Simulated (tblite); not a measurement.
Compound: C6H11S (doublet state).
Z-matrix (Å and degrees, GFN2-xTB geometry), rows numbered from 1:
```
C 
C   1  1.4741
C   2  1.5438  1  110.53
C   2  1.5420  1  111.19  3  -120.82
C   4  1.5053  2  110.34  1   -63.37
C   5  1.4816  4  120.19  2   -86.59
S   6  1.8014  5   65.96  4  -109.22
H   1  1.0732  2  119.74  3    72.52
H   1  1.0715  2  121.25  3   -98.38
H   2  1.0955  1  109.63  3   118.94
H   3  1.0867  2  110.05  1    58.64
H   3  1.0869  2  110.10  1   -61.09
H   3  1.0874  2  110.33  1   178.74
H   4  1.0920  2  109.29  1    57.23
H   4  1.0919  2  109.91  1   175.76
H   5  1.0864  4  114.08  2    59.96
H   6  1.0818  5  119.34  7  -106.41
H   6  1.0823  5  118.30  7   106.08
```

Level: GFN2-xTB in tblite, geometry and Hessian alike; calculated harmonic values, unscaled, isolated species. Errors from tens to a few hundred cm⁻¹ against measured bands are possible. One conformer, not necessarily the lowest. Open shells enter through the occupations alone, without spin polarisation, and single modes of such species can be off by tens of per cent.

Harmonic wavenumbers (cm⁻¹): 56.6, 74.7, 86.9, 129.1, 215.1, 245.1, 330.3, 365.6, 404.8, 450.1, 519.6, 692.0, 739.4, 868.8, 878.5, 896.8, 911.7, 932.3, 979.1, 1005.0, 1026.3, 1042.1, 1064.0, 1131.4, 1162.2, 1190.3, 1209.3, 1265.8, 1298.2, 1327.7, 1346.1, 1390.7, 1407.9, 1428.4, 1476.6, 1490.3, 1496.0, 2929.7, 2976.3, 2984.7, 3004.8, 3028.9, 3042.3, 3045.7, 3050.0, 3063.0, 3133.5, 3178.7.

A = 5215, B = 1028, C = 982.4 MHz; mass 115.058 u (most abundant isotopes); point group C1, symmetry number 1; spin multiplicity 2.

**Question.** What is the zero-point energy?

**Answer.** Half the sum of the wavenumbers: 32986 cm⁻¹ = 394.60 kJ/mol.

**Question.** Entropy at 350 K, 1 bar (ideal gas, RRHO, classical rotation)?

**Answer.** Translation 171.37, rotation 121.26, vibration 127.55, spin (R ln 2) 5.76: S = 425.9 J/(mol K).

**Question.** And Cp and H(350 K) − H(0)?

**Answer.** Cp = 164.50 J/(mol K), of which vibrations give 131.24 (their classical limit is 48 R = 399.1); H(350 K) − H(0) = 34.71 kJ/mol without the zero-point energy, 23.07 from vibrations.

**Question.** Blend soft modes into free rotors: weight 1/[1 + (100 cm⁻¹/ν̃)⁴] for the oscillator and the rest for a rotor with moment μB/(μ + B), μ = h/(8π²ν), B = 10⁻⁴⁴ kg m². What vibrational entropy results?

**Answer.** 116.38 J/(mol K) in place of 127.55, which changes −T·S at 350 K by +3.91 kJ/mol.

**Question.** What must be added to the electronic energy to get the Gibbs energy at 350 K and 1 bar?

**Answer.** ZPE + [H(350 K) − H(0)] − T·S = 394.60 + 34.71 − 149.08 = 280.23 kJ/mol.

**Question.** Which modes carry the vibrational entropy at 350 K?

**Answer.** 56.6 cm⁻¹: 20.46; 74.7 cm⁻¹: 18.16; 86.9 cm⁻¹: 16.92; 129.1 cm⁻¹: 13.68; 215.1 cm⁻¹: 9.60; 245.1 cm⁻¹: 8.59 J/(mol K); the other 42 give 40.14 together.

Hindered rotation and anharmonicity are outside this model. Other conformers, if any are populated, would add a mixing term that is left out. The structure is chiral; the term R ln 2 for an equal mix with its mirror image is left out.

The run took 0.6 s of wall time on one thread of an Arm Neoverse V1 (shared host). The figure is for the frequency step alone.
